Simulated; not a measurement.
Gas-phase electronic energies from the program, PBE0-D4/def2-TZVP geometries. CCSD(T)/CBS is the MP2 limit (def2-TZVPP, def2-QZVPP) plus CCSD(T) − MP2 in def2-TZVPP, frozen cores. This one scheme is used for every species. Functionals use def2-TZVPP. Scalar relativity is left out up to krypton. Each species was taken in one conformer, which may not be the lowest.

Reaction (ligand exchange at a Zn–C bond): `B[CH2][Zn][NH2]` + `[SiH3]N[SiH3]` → `[NH2][Zn][N]([SiH3])[SiH3]` + `BC`

```csv
level,ΔE (kJ/mol),difference from CCSD(T)/CBS
LDA (SPW92),8.3,18.2
BLYP-D4,-5.8,4.1
r2SCAN-D4,-5.5,4.4
r2SCANh-D4,-5.9,4.0
PBE,5.1,15.0
revPBE,3.7,13.6
BLYP,0.1,10.0
r2SCAN,-4.4,5.5
PBE0,1.0,10.9
RPA@PBE/def2-TZVPP,-9.5,0.4
HF/def2-SVP,-29.6,-19.7
MP2/def2-SVP,-15.7,-5.8
CCSD(T)/def2-SVP,-15.8,-5.9
CCSD/def2-TZVPP,-10.6,-0.7
HF/CBS(def2),-24.4,-14.5
CCSD/CBS(def2),-12.0,-2.1
CCSD(T)/CBS,-9.9,0
```

Largest T1 diagnostic among the species: 0.015.

Leaving LDA and LC-ωPBE aside and taking each functional with its dispersion term where it has one, the values, not all of them listed here, spread over 15.8 kJ/mol, from BHLYP-D4 to PBE-D4. LDA lies +3.2 kJ/mol from PBE without D4. The D4 term adds −5.3 kJ/mol with B3LYP and −3.1 kJ/mol with PBE0; it sums over pairs of atoms, weighted by their polarisabilities, and B3LYP, whose exchange is more repulsive, gets the larger term. At CCSD(T), def2-SVP lies −5.9 kJ/mol from the extrapolated value and def2-TZVPP +1.4 kJ/mol.

CCSD(T)/CBS has its own doubt, a few kJ/mol, so smaller differences from it don't rank the levels.

B3LYP here is the variant with VWN-RPA as its local correlation; programs differ in this.

Wall times of runs on species here (7 to 13 atoms): CCSD(T)/def2-SVP single point (2 runs), 0.81 to 3.7 s each on 2 threads; PBE0-D4/def2-TZVPP single point (4 runs), 1.3 to 7 s each on 2 to 4 threads; r2SCAN-D4/def2-TZVPP single point (4 runs), 1.9 to 9 s each on 2 to 4 threads; PBE0-D4/def2-TZVP vibrational analysis (4 runs), 38 s to 5.3 min each on 2 to 4 threads. The processor was Arm Neoverse V1 (where recorded). Some hosts were shared, and the program was a development build.
